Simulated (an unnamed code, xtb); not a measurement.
One start relaxed at several levels (xtb for GFN2-xTB, else the unnamed code in def2-TZVP; the unnamed code runs restricted): C3H10Si (intended: SMILES CC[SiH2]C), torsions set: C1-C2-Si3-C4 = 180 deg, H5-C1-C2-Si3 = -120 deg, C2-Si3-C4-H12 = 180 deg.

```xyz
14

C     -1.7234    -0.3583    -1.2121
C     -0.9793     0.0503     0.0527
Si     0.8763    -0.0945    -0.1735
C      1.7593     0.4125     1.3921
H     -2.3294     0.4975    -1.5769
H     -2.4059    -1.2090    -1.0032
H     -1.0044    -0.6478    -2.0080
H     -1.2256     1.1038     0.3022
H     -1.2917    -0.5998     0.8968
H      1.2266    -1.4822    -0.5098
H      1.2961     0.7918    -1.2687
H      2.8549     0.3221     1.2439
H      1.4426    -0.2493     2.2240
H      1.5041     1.4630     1.6404
```
Charge 0, spin multiplicity 1.

The start has about Cs symmetry, which a relaxation tends to keep; saddle points are then followed down their imaginary modes, and whether a run stops on one can hang on numerical noise. Bonds are judged by distance (1.2 times the sum of covalent radii, 1.32 for bridging hydrogen, 1.5 where pieces are held stiffly; atoms across a flat four-ring of two O, N, S or halogen bridges, and doubly bridged s-block atoms, are not joined).

```
level            first stationary point  lowering from it (kcal/mol)  final structure  point group  C–C bonds (Å)  C–Si bonds (Å)   C–H bonds (Å)  lowest mode (cm⁻¹)  rough cost (core-s, shared machine)
--------  -----------------------------  ---------------------------  ---------------  -----------  -------------  --------------  --------------  ------------------  -----------------------------------
GFN2-xTB  first-order saddle, 230i cm⁻¹                          2.7       same bonds           Cs          1.524  1.898 to 1.905  1.085 to 1.092                  62                                    -
PBE       first-order saddle, 217i cm⁻¹                          2.3       same bonds           Cs          1.535  1.885 to 1.891  1.099 to 1.103                  74                                  700
PBE0                                [?]                          [?]       same bonds           Cs            [?]             [?]             [?]                  78                                 1000
```

Question: Estimate the withheld PBE0 entries.

Answer: 
- PBE0, first stationary point: first-order saddle, 223i cm⁻¹
- PBE0, lowering from it (kcal/mol): 2.4
- PBE0, C–C bonds (Å): 1.526
- PBE0, C–Si bonds (Å): 1.873 to 1.879
- PBE0, C–H bonds (Å): 1.092 to 1.096
